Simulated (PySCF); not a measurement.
B(All)(F)(H) (C3H6BF), SMILES C=CCBF. Heavy atoms are numbered as in [BH:1]([CH2:2][CH:3]=[CH2:4])[F:10]. Hydrogens are named by the atom that carries them.

Geometry optimised at PBE-D3(BJ)/def2-SVP. This is a generated structure with no PubChem entry under its InChIKey; it may be hypothetical. One conformer was computed; it need not be the lowest.

Method: PBE/def2-TZVP (PySCF).

ESP charges are fitted to the potential on shells at 1.4 to 2.0 van der Waals radii. Atomic charges (e), one atom of each kind:

```tsv
atom	ESP fit	IAO	Löwdin	meta-Löwdin
B1 (BH)	0.52	0.41	-0.51	0.34
C2 (CH2)	-0.32	-0.44	-0.22	-0.34
C3 (CH)	0.06	-0.12	-0.19	-0.09
C4 (CH2)	-0.58	-0.33	-0.23	-0.28
H on C2	0.11	0.18	0.19	0.15
H on C3	0.08	0.14	0.15	0.11
H on C4	0.22	0.14	0.12	0.12
F10	-0.26	-0.28	0.34	-0.25
H on B1	-0.15	-0.01	0.06	-0.01
```

Q: Give the Mayer and Wiberg (Löwdin basis) orders of the bonds. (An estimate is asked for; the answer gives what the named calculation found.)

A: 
| bond | Mayer | Wiberg |
|---|---|---|
| B1–C2 | 1.01 | 1.28 |
| C2–C3 | 0.99 | 1.23 |
| C3–C4 | 1.96 | 2.17 |
| B1–F10 | 1.26 | 2.13 |
